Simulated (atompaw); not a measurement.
## Pseudopotential generation for C (Z = 6): PAW (atompaw), PBEsol, scalar-relativistic.

carbon, PAW, made with atompaw 4.2.0.5 (PBEsol, scalar-relativistic). Core [He], reference 2s2 2p2. Waves: 2s (bound): rc 1.35 bohr; 2s channel at 0.45 Ry: rc 2.65 bohr; 2p (bound): rc 2.65 bohr; 2p channel at 3.9 Ry: rc 2.65 bohr. Local part: vpsmatchnc scheme with l = 2 at 1 Ry, radius 2.20 bohr. Core correction: smooth core density matched at 2.05 bohr. Augmentation charge: besselshape compensation charge, radius 2.10 bohr; PAW radius 2.65 bohr; waves and projectors: custom polynom vanderbiltortho.

All-electron outer shells of the reference configuration (PBEsol, scalar-relativistic, ld1.x):

| shell | level (eV) | outermost node (bohr) | outermost maximum (bohr) |
| --- | --- | --- | --- |
| 1s | -272.04 | – | 0.18 |
| 2s | -13.65 | 0.38 | 1.22 |
| 2p | -5.23 | – | 1.20 |

Does the generator finish with these settings?

Yes, a potential is produced.

Estimate the cutoffs (Ry, on a coarse ladder) from which the occupation-weighted sum of valence levels, in a spherical-Bessel basis at the reference potential, stays within 10 and 1 mRy of its value at 400 Ry.

15 Ry and 30 Ry.

Does the potential have ghost states?

No extra level below or beside the all-electron valence levels (s, p, d, f tested).

Is the overlap operator S = 1 + Σ q|β⟩⟨β| positive definite (Bessel basis up to 400 Ry)?

Yes: its lowest eigenvalue is 0.72 (s channel).

Which valence shell sets the plane-wave cutoff?

2s: its level needs 25 Ry to come within 1 mRy, against 10 Ry for 2p.

The atompaw run behind this took 1.5 s of wall time on one thread (processor not recorded).
